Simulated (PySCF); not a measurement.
What settings do to a single point of HgH2

The sound run of HgH2 (singlet) uses PySCF 2.14.0, RKS BP86, Hg def2-SVP with ECP60, H def2-SVP; non-relativistic Hamiltonian with scalar-relativistic core potentials where named; density fitting; no spin-orbit coupling, grid (50, 194), threshold 1e-8 Eh and 55 cycles, at the relaxed geometry:

```xyz
3

Hg    0.0000    0.0000    0.0000
H     0.0000    0.0000    1.6675
H     0.0000    0.0000   -1.6675
```

There Hg1 has a Mulliken charge of 0.25 e and the dipole about the centre of mass is 0.00 D. Each run below changes one thing and starts from free metal ions and neutral atoms unless it says otherwise; with 55 cycles, smearing, a level shift and second-order steps follow where DIIS fails, and their cycles count. Energy shifts count from the sound run.

| change | outcome | cycles | energy shift (eV) | largest force component (eV/Å) | charge on Hg1 (e) | dipole about the centre of mass (D) |
| --- | --- | --- | --- | --- | --- | --- |
| H3 put 1.1 Å from Hg1, limit 78 cycles | converged | 8 | 6.03 | 33.98 | 0.66 | 1.07 |
| threshold 1e-05 | converged | 6 | 0.0000 | 0.00 | 0.25 | 0.00 |
| all coordinates × 1.12 | converged | 7 | 0.42 | 1.79 | 0.16 | 0.00 |
| start from a density of up to 30 smeared cycles (not counted) | converged | 5 | 0.0000 | 0.00 | 0.25 | 0.00 |

Q: How does the run with this change end: cycle limit 8?

A: outcome converged, cycles 7, energy shift (eV) 0.0000, largest force component (eV/Å) 0.00, charge on Hg1 (e) 0.25, dipole about the centre of mass (D) 0.00.

Unsound on purpose, so not properties of the compound: H3 put 1.1 Å from Hg1, limit 78 cycles.

Forces carry noise of the integration grid, about 0.01 to 0.03 eV/Å.

Run times: 7 timed runs behind this (inputs of 3 atoms) took 0.4 to 2.1 s of wall time each (median 0.5 s), on 2 threads of Arm Neoverse V1. The hosts were shared with other jobs, which can slow a run.
